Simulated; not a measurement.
The americium ion Am4+, configuration [Hg] 5f5 6p5 7p1 (not the ground configuration). Method: Dirac Kohn-Sham, PBE, spin-unpolarised, spherical densities, finite nucleus; open shells are shared between the two j in proportion to 2j + 1; Fermi nuclear charge, rms radius 5.9048 fm; computed with a radial shooting solver on a logarithmic mesh with Libxc functionals.

X-ray form factor f0, the Fourier transform of the density (f0(0) = 91):

| sin(theta)/lambda (1/angstrom) | f0 (electrons) |
|---|---|
| 0.05 | 90.008 |
| 0.1 | 87.364 |
| 0.15 | 83.740 |
| 0.2 | 79.666 |
| 0.25 | 75.442 |
| 0.3 | 71.263 |
| 0.4 | 63.600 |
| 0.5 | 57.202 |
| 0.6 | 51.887 |
| 0.8 | 43.415 |
| 1 | 36.942 |
| 1.25 | 30.696 |
| 1.5 | 25.718 |
| 2 | 18.662 |

Run time: the run behind this took 0.29 s (wall time) on one thread (processor not recorded).
